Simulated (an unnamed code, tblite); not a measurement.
Forces on (ClBe-mu-Me)2 (C2H6Be2Cl2) at its PBE-D4/def2-SVP geometry. Total charge 0; singlet.

The xTB rows come from tblite.

GFN1-xTB (tblite), largest force 1.40 eV/Å:

```xyz
12
positions Å, forces eV/Å
Be   -0.454    0.177    0.889   -0.027    0.096    0.604
Be    0.767   -0.159   -0.644    0.584   -0.064   -0.167
C    -0.011    1.469   -0.329   -0.129    1.340   -0.396
C    -0.216   -1.483    0.151   -0.320   -1.366    0.047
Cl   -0.999    0.500    2.651   -0.013    0.007    0.036
Cl    2.368   -0.421   -1.579    0.032   -0.006   -0.021
H     0.028    1.523   -1.443   -0.107    0.251    0.639
H    -1.045    1.820   -0.094    0.631    0.047   -0.288
H     0.681    2.246    0.051   -0.585   -0.256   -0.409
H     0.374   -2.186    0.771   -0.554    0.190   -0.481
H    -1.282   -1.596    0.464    0.611   -0.221   -0.247
H    -0.212   -1.891   -0.889   -0.123   -0.019    0.684
```

GFN2-xTB (tblite), largest force 1.25 eV/Å:

```
Be -0.095 0.180 1.089
Be 1.045 -0.125 -0.345
C -0.125 1.186 -0.359
C -0.294 -1.210 0.033
Cl 0.143 -0.094 -0.521
Cl -0.478 0.074 0.259
H -0.108 0.295 0.629
H 0.630 0.092 -0.299
H -0.609 -0.233 -0.433
H -0.581 0.164 -0.497
H 0.604 -0.266 -0.243
H -0.131 -0.065 0.688
```

PBE-D4/def2-TZVP (unnamed code), largest force 0.37 eV/Å:

```
Be 0.067 0.011 0.117
Be 0.129 0.001 0.036
C -0.021 0.360 -0.098
C -0.076 -0.365 0.025
Cl 0.034 -0.038 -0.226
Cl -0.214 0.028 0.085
H -0.003 -0.008 0.244
H 0.229 -0.074 -0.047
H -0.209 -0.249 -0.111
H -0.175 0.227 -0.189
H 0.235 0.022 -0.065
H 0.005 0.087 0.229
```

Wall time with 12 atoms in the input: PBE-D4/def2-TZVP single point in the unnamed code, 2.9 s on 4 threads, on Arm Neoverse V1. The hosts were shared with other jobs. The unnamed code was a development build.
